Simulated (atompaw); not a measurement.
# Cutoff test, tungsten (W), PAW (atompaw)

atompaw 4.2.0.5 input, output lines left out:

```
W 74
GGA-PBE scalarrelativistic loggrid 2001 logderivrange -5 5 251
6 6 5 4 0 0
6 1 0
5 2 4
0 0 0
c
c
c
c
c
v
c
c
c
v
v
c
c
v
c
2
2.75 2.70 2.35 1.85
y
0.15
n
n
y
1.1
n
custom polynom vanderbiltortho sinc
3 0 troulliermartins
2.75
2.75
2.15
2.75
2.75
2.70
```

The pseudo-atom Hamiltonian at the reference potential is diagonalised in spherical Bessel functions j_l(qr) that vanish at 20 bohr, with q² up to the cutoff. All-electron valence levels (Ry): 6s -0.4199, 5p -3.1753, 6p -0.1000, 5d -0.3293.

Question: How do the lowest levels (Ry) of each channel move with the cutoff, and are there ghosts?

Answer:

```tsv
cutoff (Ry)	s #1	s #2	p #1	p #2	p #3	d #1	f #1	f #2	Σ f·Δε (mRy)
8	-11.0092	-0.4197	-2.4324	-0.0991	0.0496	-0.2970	0.1093	0.2281	4586.9
10	-12.7407	-0.4197	-2.9788	-0.0999	0.0495	-0.3239	0.1093	0.2281	1200.9
15	-13.3049	-0.4199	-3.1721	-0.1000	0.0495	-0.3284	0.1093	0.2281	22.9
18	-13.3110	-0.4199	-3.1736	-0.1000	0.0495	-0.3289	0.1093	0.2281	12.1
25	-13.3366	-0.4199	-3.1745	-0.1000	0.0495	-0.3292	0.1093	0.2281	5.0
30	-13.3559	-0.4199	-3.1751	-0.1000	0.0495	-0.3292	0.1093	0.2281	1.3
40	-13.3643	-0.4199	-3.1752	-0.1000	0.0495	-0.3293	0.1093	0.2281	0.6
45	-13.3643	-0.4199	-3.1753	-0.1000	0.0495	-0.3293	0.1093	0.2281	0.3
400	-13.3650	-0.4199	-3.1753	-0.1000	0.0495	-0.3293	0.1093	0.2281	0.0
```

Result: ghost state, extra bound levels that the all-electron valence spectrum of the same l lacks: s at -181.8 eV (a true bound ghost makes a file unfit for plane-wave use); 10 mRy is reached at 25 Ry and 1 mRy at 35 Ry.

Time and hardware: the atompaw run behind this took 19 s on one thread (processor not recorded).
